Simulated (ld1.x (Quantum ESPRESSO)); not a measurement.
## Building the PAW potential for Te (Z = 52) (LDA (PZ), fully relativistic).

| Quantity | Value |
| --- | --- |
| Element | tellurium |
| Generator | ld1.x (Quantum ESPRESSO) 7.5 |
| Type | PAW |
| Functional | LDA (PZ) |
| Relativity | fully relativistic |
| Frozen core | [Kr] 4d10 |
| Valence charge | 6 |
| Reference configuration | 5s2 5p3.5 (charge +0.5) |
| Partial waves | 5s (bound): rcut 1.50, rcutus 1.95 bohr; 5s channel at 0.9 Ry: rcut 1.50, rcutus 1.95 bohr; 5p (bound): rcut 1.90, rcutus 2.25 bohr; 5p channel at 4.05 Ry: rcut 1.90, rcutus 2.25 bohr; 5d channel at 0.45 Ry: rcut 1.90, rcutus 2.20 bohr |
| Local potential | all-electron potential smoothed inside 1.90 bohr (lloc = -1) |
| Core correction | Bessel-smoothed model core, default radius (core density twice the valence density) |
| Augmentation charge | PSQ, inside the norm-conserving radii |

Open shells are filled in proportion to 2j + 1 (rel_dist='average').

(1) Tests: 5s2 5p4; 5s2 5p3; 5s2 5p2; 5s1 5p5; 5s0 5p6; 5s2 5p4.3; 5s1 5p4. Which has the largest error in its energy relative to the reference configuration, and how large is it?

The ghost test of this file was not conclusive.

Answers

(1) 5s2 5p2, with -23 meV (all-electron minus pseudo) on +24.14 eV.

Run time: the calculation behind this took 4.3 s (wall time) on one thread (processor not recorded).
